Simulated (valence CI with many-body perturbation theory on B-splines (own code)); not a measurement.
Questions on At13+

Calculated by configuration interaction combined with many-body perturbation theory (CI+MBPT): four valence electrons over a frozen Dirac-Fock core [Xe] 4f14, a basis of 7 s, 7 p, 8 d, 6 f, 4 g, 1 h functions for each j, with the one-electron correlation potential Σ1 (screened to all orders), the two-electron term Σ2, the three-electron term Σ3, Breit, model QED; selected single and double excitations, second order for the rest, scaled by the run's own slope (own B-spline code, finite nucleus).

No measured spectrum was set against this ion. As an estimate, terms of the open shell hold to 2 to 4 % of their energy, and close levels can change places. Excitations out of the core, of the other parity, are not computed and may begin above about 57.8 eV (a cautious bound); beyond it only levels of the ground parity were kept, without lifetimes.

Levels are named by their leading jj configuration (3d3/2^4 stands for four electrons in 3d with j = 3/2), which in mixed levels can hold well under half, so a name can repeat and another be missing.

Rates and lifetimes use the calculated energies. Strong lines usually hold to 10 to 20 %, long lifetimes can be off by a factor of two.

(1) What is the ground level?

(2) How well does LS coupling describe the low levels?

(3) What is the ionisation energy?

Results:

(1) (5d3/2^4) J=0, composition 53 % 5d4 3P + 38 % 5d4 5D + 9 % 5d4 1S.

(2) Among the lowest 20 levels the leading LS term, summed over configurations, holds 50 % on average. For single configurations the figures are 50 % in LS and 85 % in jj coupling. Terms mix most in the J = 4 level at 46732 cm⁻¹, where the leading one holds 30 %.

(3) 264.68 eV; NIST lists 263 ± 3 eV (theoretical).

Run time: the run behind this took 5.4 min of wall time on one thread of Intel Xeon at 2.3 GHz. The host was shared with other jobs, which can slow a run.
